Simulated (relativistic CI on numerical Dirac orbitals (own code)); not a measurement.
**Th³⁺: 5d photoemission**

Computed with this model: Dirac-Coulomb-Breit CI, separate exchange-only KLI orbitals for each configuration, a model potential for QED, valence Slater integrals scaled by 0.7, multiplet model of photoemission in the sudden approximation; configurations [Rn] 5f → [Xe] 4f14 5d9 5f 6s2 6p6; 80 K; Lorentzian 0.8 eV and Gaussian 0.6 eV FWHM. Energies are those of the free ion, without screening or charge transfer. The energies are binding energies and can lie tens of eV above those of solids. S is read from ⟨S²⟩ = S(S + 1).

Field parameters in Wybourne normalisation. The field is a parameter set, without covalency.

free ion: ground-state S = 0.50, centroid 117.95 eV. Peaks (eV, height): 115.2 (100), 118.0 (13), 121.2 (59), 122.7 (40), 131.8 (10).

D3d, B20 = 4440, B40 = -4240, B43 = 3590, B60 = 760, B63 = -1430, B66 = 550 cm⁻¹: ground-state S = 0.50, centroid 117.95 eV. Peaks (eV, height): 114.8 (100), 118.2 (12), 121.3 (62), 132.0 (9).

Strongest unbroadened transitions for free ion:

| Energy (eV) | Relative strength |
| --- | --- |
| 112.81 | 9.2 |
| 113.38 | 24.0 |
| 114.34 | 23.6 |
| 114.54 | 100.0 |
| 115.22 | 73.7 |
| 115.49 | 75.2 |
| 115.89 | 7.4 |
| 116.26 | 0.3 |
| 116.60 | 12.7 |
| 118.04 | 13.4 |
| 121.16 | 80.5 |
| 121.17 | 12.4 |
| 121.89 | 33.6 |
| 122.11 | 0.5 |
| 122.59 | 24.8 |
| 123.00 | 1.9 |
| 123.03 | 39.2 |
| 131.83 | 17.6 |
